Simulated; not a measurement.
The numbers below are computed, except where a source is named.
Question: The mean radii <r> (bohr) of the occupied orbitals of an atom or ion are listed with their occupations. Level of theory: Dirac Kohn-Sham, XLYP, spin-unpolarised, spherical densities, finite nucleus; Fermi nuclear charge, rms radius of each element as measured or else 0.836 A^(1/3) + 0.57 fm (a radial shooting solver on a logarithmic mesh with Libxc functionals).

| orbital | occ. | <r> |
|---|---|---|
| 1s1/2 | 2 | 0.01052 |
| 2s1/2 | 2 | 0.04319 |
| 2p1/2 | 2 | 0.03386 |
| 2p3/2 | 4 | 0.04654 |
| 3s1/2 | 2 | 0.1139 |
| 3p1/2 | 2 | 0.1056 |
| 3p3/2 | 4 | 0.1282 |
| 3d3/2 | 4 | 0.1095 |
| 3d5/2 | 6 | 0.1158 |
| 4s1/2 | 2 | 0.2446 |
| 4p1/2 | 2 | 0.2404 |
| 4p3/2 | 4 | 0.2822 |
| 4d3/2 | 4 | 0.2741 |
| 4d5/2 | 6 | 0.2855 |
| 4f5/2 | 6 | 0.2655 |
| 4f7/2 | 8 | 0.2708 |
| 5s1/2 | 2 | 0.4881 |
| 5p1/2 | 2 | 0.4979 |
| 5p3/2 | 4 | 0.5822 |
| 5d3/2 | 4 | 0.6221 |
| 5d5/2 | 6 | 0.6485 |
| 6s1/2 | 2 | 1.021 |
| 6p1/2 | 1.66667 | 1.098 |
| 5f5/2 | 6 | 0.7862 |
| 5f7/2 | 8 | 0.8054 |
| 6p3/2 | 3.33333 | 1.318 |
| 6d3/2 | 1.6 | 1.655 |
| 6d5/2 | 2.4 | 1.734 |
| 7d3/2 | 0.4 | 3.750 |
| 7d5/2 | 0.6 | 3.866 |

Name the element and its charge. Open shells, if any, are shared by 2j + 1.

Answer: Z = 108, hassium, charge +4: Hs4+ in [Hg] 5f14 6p5 6d4 7d1. The 1s radius gives Z: for a bare nucleus <r> = (2 gamma + 1)/(2Z) with gamma = sqrt(1 - (Z/c)^2), 0.01033 bohr for Z = 108, and screening makes it slightly larger (0.01052 here). The occupations add up to 104, and the charge is Z minus that.

Cost: the run behind this took 0.31 s on one thread of Arm Neoverse N1. The host was shared, so the time is rough.
